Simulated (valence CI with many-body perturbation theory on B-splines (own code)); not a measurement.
At²⁰⁺: E2, M1 decay

Method: valence CI with perturbative core correlation (CI+MBPT): five valence electrons over a frozen Dirac-Fock core [Kr] 4d10 4f14, a basis of 9 s, 9 p, 8 d, 6 f, 3 g, 1 h functions for each j, with the one-electron correlation potential Σ1, the two-electron term Σ2, the three-electron term Σ3, Breit, model QED; selected CI, second order for the rest (own B-spline code, finite nucleus).

No measured levels were compared; by estimate levels hold to about 250 cm⁻¹ or 0.2 % of their energy and the worst to 1 %, as in measured heavy ions of charge 2 to 7. The list stops below the first excitations out of the core.

Lines 1 to 12 of 12 in falling wavelength, among levels below 80.036 eV, chosen from the decays that carry over 1 % of a level's rate. Wavelengths and rates use the calculated energies, so an error of 1000 cm⁻¹ moves a line at 35.43 nm by 0.35 % and its rate by three times that or more. Electric multipoles are in the length gauge, E1 and E2 with the static RPA response of the core. Weak lines are less certain than strong ones. Lines between different terms over intervals too small for the method are left out, as are lines whose strength nearly cancels.

Levels are named by their leading jj configuration (3d3/2^4 stands for four electrons in 3d with j = 3/2), which in mixed levels can hold well under half, so a name can repeat and another be missing.

```tsv
λ vac (nm)	Upper	Lower	Type	A (s⁻¹)	Branch %
35.43	(5s^2 5p1/2 5p3/2^2) J=3/2	(5s^2 5p1/2^2 5p3/2) J=3/2	M1	4.32e+05	98.3
35.43	(5s^2 5p1/2 5p3/2^2) J=3/2	(5s^2 5p1/2^2 5p3/2) J=3/2	E2	7.48e+03	1.7
34.89	(5s^2 5p3/2^3) J=3/2	(5s^2 5p1/2 5p3/2^2) J=1/2	M1	1.10e+05	11.7
34.89	(5s^2 5p3/2^3) J=3/2	(5s^2 5p1/2 5p3/2^2) J=1/2	E2	9.76e+03	1.0
32.82	(5s^2 5p1/2 5p3/2^2) J=5/2	(5s^2 5p1/2^2 5p3/2) J=3/2	M1	7.70e+04	70.3
32.82	(5s^2 5p1/2 5p3/2^2) J=5/2	(5s^2 5p1/2^2 5p3/2) J=3/2	E2	3.24e+04	29.6
31.74	(5s^2 5p3/2^3) J=3/2	(5s^2 5p1/2 5p3/2^2) J=5/2	M1	1.40e+05	14.9
31.74	(5s^2 5p3/2^3) J=3/2	(5s^2 5p1/2 5p3/2^2) J=5/2	E2	6.56e+04	7.0
30.01	(5s^2 5p1/2 5p3/2^2) J=1/2	(5s^2 5p1/2^2 5p3/2) J=3/2	M1	2.96e+05	89.4
30.01	(5s^2 5p1/2 5p3/2^2) J=1/2	(5s^2 5p1/2^2 5p3/2) J=3/2	E2	3.51e+04	10.6
29.62	(5s^2 5p3/2^3) J=3/2	(5s^2 5p1/2 5p3/2^2) J=3/2	M1	6.00e+05	63.7
29.62	(5s^2 5p3/2^3) J=3/2	(5s^2 5p1/2 5p3/2^2) J=3/2	E2	1.56e+04	1.7
```

The calculation behind this took 3.2 min of wall time on one thread of Arm Neoverse N1. The host was shared, so the time is rough.
